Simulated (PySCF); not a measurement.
**$^{31}$P chemical shifts**

[PySCF 2.14: PBE0/pcSseg-1 with gauge-including orbitals; GFN2-xTB geometry; averaged over atoms made equivalent by symmetry, fast rotation or ring inversion; one computed conformer; non-relativistic; isolated molecule]

Shieldings were converted by a linear fit to measured shifts: $^{31}$P: δ = 270.09 − 0.828σ (rms 18.1 ppm, 64 shifts vs H3PO4, solution or neat liquid). A few per cent of atoms miss by over 2 rms, more outside the fitted compound classes.

(1) Give the $^{31}$P shifts of `Cc1pccnc1C#N`, `OC/P=P\C[SiH3]`, `CN[SiH2]C[SiH2]P`.

(2) Match the shifts 232.2, 185.1, 169.6, -140.1, -251.8 ppm to `N#Cc1cpc(F)pc1`, `Cc1cpcc(C#N)n1`, `C[C@H](N[SiH3])[SiH2]P`, `CSc1ncc([SiH3])cp1`, `C[P@TB5](C)(C)(C)C`.

## Answers

(1) 
```tsv
compound	environment	δ (ppm)
Cc1pccnc1C#N	phosphorus bonded to 2 C, in a 6-membered ring	228.5
[OH:1][CH2:2]/[P:3]=[P:4]\[CH2:5][SiH3:6]	P4: phosphorus bonded to C, P	533.6
[OH:1][CH2:2]/[P:3]=[P:4]\[CH2:5][SiH3:6]	P3: phosphorus bonded to C, P	470.8
CN[SiH2]C[SiH2]P	phosphorus bonded to Si, 2 H	-242.5
```

(2) 232.2: Cc1cpcc(C#N)n1 (phosphorus bonded to 2 C, in a 6-membered ring); 185.1: N#Cc1cpc(F)pc1 (phosphorus bonded to 2 C, in a 6-membered ring); 169.6: CSc1ncc([SiH3])cp1 (phosphorus bonded to 2 C, in a 6-membered ring); -140.1: C[P@TB5](C)(C)(C)C (phosphorus bonded to 5 C); -251.8: C[C@H](N[SiH3])[SiH2]P (phosphorus bonded to Si, 2 H).

Timing: 8 timed runs behind this (PBE0/pcSseg-1 NMR shielding; inputs of 11 to 21 atoms) needed 21 s to 1.7 min of wall time each (median 53 s), on one thread of various Arm Neoverse and Intel Xeon processors (where recorded). Some hosts were shared, so the times are rough.
